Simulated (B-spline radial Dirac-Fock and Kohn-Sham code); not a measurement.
Level of theory: ΔSCF Dirac-Fock with Breit, self-energy and vacuum polarisation, finite nucleus, configuration average; a radial atomic solver. Correlation and solid-state effects are left out.

**Question.** Identify the element and charge state from the binding energies below (tabulated ground configuration; the least bound level is included).

| level | binding energy (eV) |
| --- | --- |
| K | 679.0 |
| L1 | 25.33 |
| L2 | 1.38 |
| L3 | 1.33 |

**Answer.** F⁻: Z = 9 with 10 electrons, [He] 2s2 2p6. The hydrogen-like estimate √(E/Ry) = 7.1 for the K level lies 1.9 below Z; the outermost level, at 1.33 eV, fixes the charge.

**Question.** Identify the element and charge state from the binding energies below (tabulated ground configuration; the least bound level is included).

```tsv
level	binding energy (eV)
1s	153410.4
2s	36036.9
2p1/2	35151.9
2p3/2	28970.7
3s	14153.2
3p1/2	13794.1
3p3/2	12134.3
```

**Answer.** Md⁸³⁺: Z = 101 with 18 electrons, [Ne] 3s2 3p6. The hydrogen-like estimate √(E/Ry) = 106.2 for the K level lies 5.2 above Z (screening lowers it, relativity raises it); the outermost level, at 12134.3 eV, fixes the charge.

Values without a named source are computed, but for edge energies of neutral atoms, which are taken from tables.
